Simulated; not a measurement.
All-electron atom: Bh II in [Rn] 5f14 6d4 7s2 (the NIST ground configuration).

Method: scalar-relativistic Kohn-Sham, r2SCAN, spin-polarised, spherical densities, finite nucleus; open shells are filled with parallel spins first (spin-orbit coupling, left out, can overturn this in heavy ions); meta-GGA in the generalised Kohn-Sham scheme; Fermi nuclear charge, rms radius 5.97 fm (estimated from 0.836 A^(1/3) + 0.57 fm); computed with a radial shooting solver on a logarithmic mesh with Libxc functionals.

Energy parts (eV):
part                       energy
total                 -1128859.09
kinetic                1439901.77
electron-nucleus      -2959060.51
Hartree                 407300.68
exchange-correlation    -17001.02

Orbitals (lengths in bohr, moments of r in powers of bohr; <r^-3> diverges for s and p1/2; r(90%) holds 90 % of the orbital's charge):
| orbital | occ. | eigenvalue (eV) | r(90%) | <r> | <r^2> | <r^-3> |
|---|---|---|---|---|---|---|
| 1s down | 1 | -170046.5 | 0.0202 | 0.01069 | 0.0001649 | - |
| 1s up | 1 | -170046.5 | 0.0202 | 0.01069 | 0.0001649 | - |
| 2s up | 1 | -33903.63 | 0.0707 | 0.04482 | 0.002411 | - |
| 2s down | 1 | -33903.48 | 0.0707 | 0.04482 | 0.002411 | - |
| 2p up | 3 | -26274.71 | 0.0725 | 0.04411 | 0.002397 | 93310 |
| 2p down | 3 | -26274.58 | 0.0725 | 0.04411 | 0.002397 | 93310 |
| 3s up | 1 | -8988.609 | 0.172 | 0.1164 | 0.01558 | - |
| 3s down | 1 | -8988.598 | 0.172 | 0.1164 | 0.01558 | - |
| 3p up | 3 | -6933.061 | 0.187 | 0.1246 | 0.01807 | 24110 |
| 3p down | 3 | -6933.046 | 0.187 | 0.1246 | 0.01807 | 24110 |
| 3d up | 5 | -5556.359 | 0.177 | 0.1146 | 0.01534 | 2256 |
| 3d down | 5 | -5556.280 | 0.177 | 0.1146 | 0.01534 | 2256 |
| 4s up | 1 | -2510.568 | 0.355 | 0.2488 | 0.06988 | - |
| 4s down | 1 | -2510.479 | 0.355 | 0.2488 | 0.06989 | - |
| 4p up | 3 | -1842.576 | 0.397 | 0.2754 | 0.08609 | 6859 |
| 4p down | 3 | -1842.516 | 0.397 | 0.2754 | 0.08609 | 6859 |
| 4d up | 5 | -1315.589 | 0.419 | 0.2845 | 0.09296 | 601.7 |
| 4d down | 5 | -1315.501 | 0.419 | 0.2845 | 0.09296 | 601.7 |
| 4f up | 7 | -808.3682 | 0.415 | 0.2720 | 0.08551 | 140.3 |
| 4f down | 7 | -808.2766 | 0.415 | 0.2720 | 0.08550 | 140.3 |
| 5s up | 1 | -623.8019 | 0.701 | 0.4983 | 0.2775 | - |
| 5s down | 1 | -623.5077 | 0.701 | 0.4984 | 0.2775 | - |
| 5p up | 3 | -406.4885 | 0.808 | 0.5704 | 0.3650 | 1854 |
| 5p down | 3 | -406.2600 | 0.808 | 0.5706 | 0.3652 | 1852 |
| 5d up | 5 | -218.9960 | 0.938 | 0.6494 | 0.4781 | 141.3 |
| 5d down | 5 | -218.8194 | 0.938 | 0.6493 | 0.4778 | 141.2 |
| 6s up | 1 | -109.1014 | 1.50 | 1.060 | 1.254 | - |
| 6s down | 1 | -108.0951 | 1.48 | 1.050 | 1.230 | - |
| 6p up | 3 | -55.3081 | 1.92 | 1.337 | 2.009 | 315.4 |
| 6p down | 3 | -52.8826 | 1.89 | 1.317 | 1.948 | 331.6 |
| 5f up | 7 | -46.5792 | 1.28 | 0.8321 | 0.8188 | 21.49 |
| 5f down | 7 | -46.0922 | 1.26 | 0.8250 | 0.8017 | 21.72 |
| 7s up | 1 | -16.1179 | 3.78 | 2.628 | 7.733 | - |
| 6d up | 4 | -14.3458 | 3.05 | 2.014 | 4.690 | 12.14 |
| 7s down | 1 | -13.7764 | 4.07 | 2.804 | 8.826 | - |
| 6d down | 0 | -11.0906 | 3.25 | 2.090 | 5.142 | 11.87 |
| 7p up | 0 | -6.9999 | 5.47 | 3.723 | 15.70 | 35.20 |
| 7p down | 0 | -5.9882 | 5.36 | 3.725 | 15.51 | 30.40 |

The highest occupied level is 7s down at -13.776 eV. Spin moment in Bohr magnetons: 4.

The calculation behind this took 0.49 s of wall time on one thread (processor not recorded).
